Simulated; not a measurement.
```yaml
crystal:
  periodic: [false, false, false]
  atoms:
    - {symbol: C, position_ang: [-0.286550, -0.949829, 1.268998]}
    - {symbol: C, position_ang: [0.705656, -0.564449, 0.171533]}
    - {symbol: Si, position_ang: [0.204406, 0.911159, -0.802270]}
    - {symbol: O, position_ang: [-1.216645, 0.632001, -1.532470]}
    - {symbol: F, position_ang: [1.309284, 1.290281, -1.881042]}
    - {symbol: F, position_ang: [0.085843, 2.200340, 0.123321]}
    - {symbol: H, position_ang: [0.057829, -1.828105, 1.818898]}
    - {symbol: H, position_ang: [-1.268103, -1.181869, 0.851025]}
    - {symbol: H, position_ang: [-0.418276, -0.139555, 1.989450]}
    - {symbol: H, position_ang: [1.693967, -0.359665, 0.596933]}
    - {symbol: H, position_ang: [0.845555, -1.393332, -0.530530]}
    - {symbol: H, position_ang: [-1.635965, 1.328021, -2.039946]}
basis:
  gaussian: {orbitals: aug-pcseg-2, fitting: {mean_field: cc-pVTZ-jkfit}, final_grid: {core_spheres: 5, valence_spheres: 4, degree: 11}, point_charges: [{charge: 0.50, position_ang: [4.302, 0.492, -0.255]}]}
magnetization: {spin_polarized: true, initial_magnetization: 0}
hamiltonian: {xc: {name: PBE}, dispersion: d3bjatm}
output: {forces: true}
```

```sh
$ dft run in.yaml --threads 4 --pin off --events-out ev --progress --plain --max-ram 10444MiB
```

It prints (some lines left out):

```
Functional definition: PBE
696 factors; integrals over basis functions are off by at most 8.1e-1 eV
mean field evaluation 1: about -17506.2732 eV, gradient 7.3e1 eV
mean field evaluation 2: about -17429.5200 eV, gradient 1.4e2 eV
mean field evaluation 4: about -17525.5677 eV, gradient 1.7e1 eV
mean field evaluation 8: about -17526.3581 eV, gradient 9.5e-2 eV
mean field evaluation 16: about -17526.3938 eV, gradient 5.1e-3 eV
mean field -17526.39375711 eV, -644.0830907574 hartree, gradient 2.1e-5 eV, S^2 0.000000; 0 other end points of the search recorded, 0 dependent functions left out
reference -17526.39382617 eV, -644.0830932953 hartree; 29, 29 occupied and 389, 389 virtual orbitals, 696 factors
Total energy: -17526.63114626 eV, -644.0918146478 hartree
Atom 0 at    -0.286550    -0.949829     1.268998 Å, force     0.129558     0.090772    -0.058637 eV/Å
Atom 1 at     0.705656    -0.564449     0.171533 Å, force    -0.210592    -0.050075    -0.199681 eV/Å
Atom 2 at     0.204406     0.911159    -0.802270 Å, force    -0.589447    -0.237743     0.298316 eV/Å
Atom 3 at    -1.216645     0.632001    -1.532470 Å, force     0.177448    -0.379589     0.255512 eV/Å
Atom 4 at     1.309284     1.290281    -1.881042 Å, force     0.834114     0.103609    -0.483060 eV/Å
Atom 5 at     0.085843     2.200340     0.123321 Å, force     0.014482     0.421389     0.364160 eV/Å
Atom 6 at     0.057829    -1.828105     1.818898 Å, force     0.036732    -0.173936     0.110547 eV/Å
Atom 7 at    -1.268103    -1.181869     0.851025 Å, force    -0.243518    -0.098636    -0.060586 eV/Å
Atom 8 at    -0.418276    -0.139555     1.989450 Å, force     0.010491     0.147151     0.205046 eV/Å
Atom 9 at     1.693967    -0.359665     0.596933 Å, force     0.308789     0.048721     0.210753 eV/Å
Atom 10 at     0.845555    -1.393332    -0.530530 Å, force     0.002481    -0.180992    -0.163444 eV/Å
Atom 11 at    -1.635965     1.328021    -2.039946 Å, force    -0.433305     0.277454    -0.427448 eV/Å
Dipole moment:    -0.357170    -0.213260     0.041915 e Å
```

Run time 5.5 s (4 threads of an Arm Neoverse V2 on a shared host); peak host memory 0.99 GiB.
